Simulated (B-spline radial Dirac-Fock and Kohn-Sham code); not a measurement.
Form factor and incoherent scattering function of No⁶⁵⁺

System: No⁶⁵⁺, [Kr] 4d1.

Input of the calculation (task.json; shells as n, l, electrons):

```json
{"items": [{
  "Z": 102,
  "q": 65,
  "cfg": [[1, 0, 2], [2, 0, 2], [2, 1, 6], [3, 0, 2], [3, 1, 6], [3, 2, 10], [4, 0, 2], [4, 1, 6], [4, 2, 1]],
  "A": 259,
  "rrms": 5.8989,
  "do": ["scatter"],
  "s": [0.0, 0.05, 0.1, 0.15, 0.2, 0.25, 0.3, 0.35, 0.4, 0.45, 0.5, 0.6, 0.7, 0.8, 0.9, 1.0, 1.1, 1.2, 1.4, 1.6, 1.8, 2.0, 2.5, 3.0, 3.5, 4.0, 5.0, 6.0],
  "pz": [0, 0.1, 0.2, 0.3, 0.4, 0.5, 0.6, 0.8, 1.0, 1.2, 1.4, 1.6, 1.8, 2.0, 2.5, 3.0, 4.0, 5.0, 7.0, 10.0, 15.0, 20.0, 30.0, 40.0, 60.0, 100.0],
  "hv_scatter": [1000, 2000, 5000, 10000, 20000, 50000, 200000, 1000000]
}]}
```

Command: `python xray_run.py task.json out`

The computed values come from an atomic code on a B-spline grid: Dirac-Fock orbitals of the configuration average with a finite nucleus. f₀ is the Fourier transform of the spherical electron density, S the Waller-Hartree incoherent function, and s = sin θ/λ. The electron scattering factor follows from the Mott-Bethe formula f_e = 0.023934 Å⁻¹·(Z − f₀)/s².

```csv
s (Å⁻¹),f₀,S,f_e (Å)
0,37.000,0.000,–
0.05,36.981,0.018,622.465
0.1,36.925,0.073,155.752
0.15,36.831,0.165,69.323
0.2,36.700,0.291,39.072
0.25,36.533,0.451,25.070
0.3,36.331,0.644,17.464
0.35,36.095,0.867,12.877
0.4,35.825,1.119,9.899
0.45,35.524,1.397,7.857
0.5,35.194,1.700,6.396
0.6,34.449,2.366,4.491
0.7,33.605,3.099,3.341
0.8,32.680,3.879,2.592
0.9,31.688,4.689,2.078
1,30.646,5.514,1.708
1.1,29.572,6.343,1.433
1.2,28.481,7.167,1.222
1.4,26.303,8.774,0.924
1.6,24.206,10.309,0.727
1.8,22.259,11.759,0.589
2,20.495,13.117,0.488
2.5,16.913,16.078,0.326
3,14.265,18.445,0.233
3.5,12.167,20.396,0.176
4,10.395,22.106,0.137
5,7.672,25.040,0.090
6,6.037,27.393,0.064
```

f₀ starts at the number of electrons, 37, and has fallen to half at s ≈ 2.28 Å⁻¹. The sum of ⟨r²⟩ over the electrons is 1.025 bohr². For an ion f_e diverges as s goes to zero, because of the net charge.
